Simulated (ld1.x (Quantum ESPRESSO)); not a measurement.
## LDA (PZ) PAW dataset for Sr (Z = 38), scalar-relativistic all-electron reference.

Input for ld1.x (Quantum ESPRESSO) 7.5:

```
&input
   title='Sr', zed=38., rel=1, dft='PZ', iswitch=3,
   config='[Kr] 4d0 5s1.75 5p0.25',
   nld=3, rlderiv=3.35, eminld=-5.0, emaxld=5.0, deld=0.02
 /
 &inputp
   pseudotype=3, lpaw=.true., tm=.true., lloc=-1, rcloc=2.40,
   nlcc=.true., new_core_ps=.true., rcore=1.15,
   which_augfun='PSQ', rmatch_augfun_nc=.true.,
   file_pseudopw='Sr.UPF', file_wfcaegen='ae.wfc', file_wfcncgen='nc.wfc', file_beta='beta', file_chi='chi', file_wfcusgen='us.wfc'
 /
6
4S  1  0   2.00   0.00  1.75  2.05  0.0
5S  2  0   1.75   0.00  1.75  2.05  0.0
4P  2  1   6.00   0.00  2.20  2.40  0.0
5P  3  1   0.25   0.00  2.20  2.40  0.0
4D  3  2   0.00   0.00  2.85  3.10  0.0
4D  3  2   0.00   3.30  2.85  3.10  0.0
 &test
   configts(1)='4s2 4p6 4d0 5s1.75 5p0.25'
 /
```

Command:

```bash
ld1.x < Sr.in > Sr.out
```

Resulting log (shortened: banner, matrices, multipoles, cross overlaps and the repeated all-electron block are left out):

```
Program LD1 v.7.5
     --------------------------- All-electron run ----------------------------

     Sr
     scalar relativistic calculation

     atomic number is 38.00
     dft =PZ   lsd =0 sic =0 latt =0  beta=0.20 tr2=1.0E-14
     Exchange-correlation= PZ
                           (   1   1   0   0   0   0   0)
     mesh =1221 r(mesh) = 100.72700 a.u. xmin = -7.00 dx = 0.01250
     1 Ry =  13.60569312 eV, c = 137.03599908

     n l     nl                  e(Ry)          e(Ha)          e(eV)
     1 0     1S 1( 2.00)     -1169.6039      -584.8020    -15913.2723
     2 0     2S 1( 2.00)      -158.4269       -79.2134     -2155.5078
     2 1     2P 1( 6.00)      -140.8962       -70.4481     -1916.9910
     3 0     3S 1( 2.00)       -24.4791       -12.2395      -333.0546
     3 1     3P 1( 6.00)       -18.8228        -9.4114      -256.0972
     4 0     4S 1( 2.00)        -3.0322        -1.5161       -41.2555
     4 1     4P 1( 6.00)        -1.7046        -0.8523       -23.1923
     3 2     3D 1(10.00)        -9.4506        -4.7253      -128.5825
     4 2     4D 1( 0.00)        -0.1209        -0.0604        -1.6448
     5 0     5S 1( 1.75)        -0.2815        -0.1408        -3.8301
     5 1     5P 1( 0.25)        -0.1085        -0.0542        -1.4756

     final scf error:  9.4E-15 reached in  28 iterations

     Etot =   -6351.585587 Ry,   -3175.792794 Ha,  -86417.724342 eV

     Ekin =    6511.397516 Ry,    3255.698758 Ha,   88592.076401 eV
     Encl =  -15303.376047 Ry,   -7651.688024 Ha, -208213.038246 eV
     Eh   =    2642.757771 Ry,    1321.378885 Ha,   35956.551230 eV
     Exc  =    -202.364826 Ry,    -101.182413 Ha,   -2753.313726 eV

     normalization and overlap integrals

     s(1S/1S) =  1.000000  <r> =   0.0392  <r2> =    0.0021  r(max) =   0.0257
     s(2S/2S) =  1.000000  <r> =   0.1727  <r2> =    0.0352  r(max) =   0.1459
     s(2P/2P) =  1.000000  <r> =   0.1505  <r2> =    0.0277  r(max) =   0.1165
     s(3S/3S) =  1.000000  <r> =   0.4931  <r2> =    0.2792  r(max) =   0.4382
     s(3P/3P) =  1.000000  <r> =   0.4992  <r2> =    0.2911  r(max) =   0.4328
     s(4S/4S) =  1.000000  <r> =   1.3555  <r2> =    2.0915  r(max) =   1.1911
     s(4P/4P) =  1.000000  <r> =   1.5683  <r2> =    2.8412  r(max) =   1.3164
     s(3D/3D) =  1.000000  <r> =   0.4986  <r2> =    0.3033  r(max) =   0.3772
     s(4D/4D) =  1.000000  <r> =   3.3801  <r2> =   14.7392  r(max) =   2.1434
     s(5S/5S) =  1.000000  <r> =   4.2467  <r2> =   20.5837  r(max) =   3.5784
     s(5P/5P) =  1.000000  <r> =   5.8155  <r2> =   38.9486  r(max) =   4.8303

     ------------------------ End of All-electron run ------------------------

     --------------------- Generating PAW atomic setup --------------------

      Generating local potential from pseudized AE potential:
      Matching radius rcloc =   2.4000

      Local pseudo, rcloc= 2.429 Estimated cut-off energy=     4.18 Ry

      Computing core charge for nlcc:

       r > 1.16 : true rho core
      Core charge pseudized with two Bessel functions
      Integrated core pseudo-charge :   5.62
      Wfc-us  4S rcutus= 2.039  Estimated cut-off energy=    12.86 Ry
      Wfc-us  5S rcutus= 2.039  Estimated cut-off energy=    25.53 Ry
      Wfc-us  4P rcutus= 2.429  Estimated cut-off energy=    14.28 Ry
      Wfc-us  5P rcutus= 2.429  Estimated cut-off energy=    26.31 Ry
      Wfc-us  4D rcutus= 3.119  Estimated cut-off energy=    11.64 Ry
      Wfc-us  4D rcutus= 3.119  Estimated cut-off energy=    13.40 Ry

     Required augmentation: PSQ   radius:    3.100000

     Q pseudized with Bessel functions
     Expected ecutrho=     112.7645 due to l1=  0   l2=  2

     Estimated PAW energy = -252.604808 Ryd

     ------------------- End of pseudopotential generation -------------------

     Computing logarithmic derivative in   3.34071
     Computing logarithmic derivative in   3.34071
     Computing the partial wave expansion
     R is outside the sphere for l=    0 j= 0.00
     R is outside the sphere for l=    0 j= 0.00
     R is outside the sphere for l=    1 j= 0.00
     R is outside the sphere for l=    1 j= 0.00
     R is outside the sphere for l=    2 j= 0.00
     R is outside the sphere for l=    2 j= 0.00

     ---------------------- Testing the pseudopotential ----------------------

     Sr
     scalar relativistic calculation

     atomic number is 38.00   valence charge is 10.00
     dft = SLA  PZ   NOGX NOGC   lsd =0 sic =0 latt =0  beta=0.20 tr2=1.0E-14
     mesh =1221 r(mesh) = 100.72700 xmin = -7.00 dx = 0.01250

     n l     nl             e AE (Ry)        e PS (Ry)    De AE-PS (Ry)
     1 0     4S   1( 2.00)       -3.03222       -3.03212       -0.00010
     2 1     4P   1( 6.00)       -1.70460       -1.70449       -0.00011
     3 2     4D   1( 0.00)       -0.12089       -0.12083       -0.00006
     2 0     5S   1( 1.75)       -0.28151       -0.28149       -0.00001
     3 1     5P   1( 0.25)       -0.10846       -0.10846       -0.00000

     eps = 8.9E-15  iter =  8

     Etot =   -6351.585587 Ry,   -3175.792794 Ha,  -86417.724342 eV
     Etotps =  -252.604803 Ry,    -126.302402 Ha,   -3436.863432 eV

     Ekin =      94.792543 Ry,      47.396271 Ha,    1289.718244 eV
     Encl =    -192.364281 Ry,     -96.182141 Ha,   -2617.249375 eV
     Ehrt =      47.331263 Ry,      23.665631 Ha,     643.974636 eV
     Ecxc =    -202.364327 Ry,    -101.182164 Ha,   -2753.306936 eV
     (Ecc =     -10.430978 Ry,      -5.215489 Ha,    -141.920692 eV)

     ---------------------- End of pseudopotential test ----------------------
```

The ghost test of this file was not conclusive. Its overlap operator is not positive definite in a basis up to 400 Ry (lowest eigenvalue s -0.32), so the file is unfit for use: the generalised eigenproblem breaks down once the basis is large enough, and its test numbers describe a broken file.

Generation and configuration tests took about 4 s on one core of a shared server CPU.
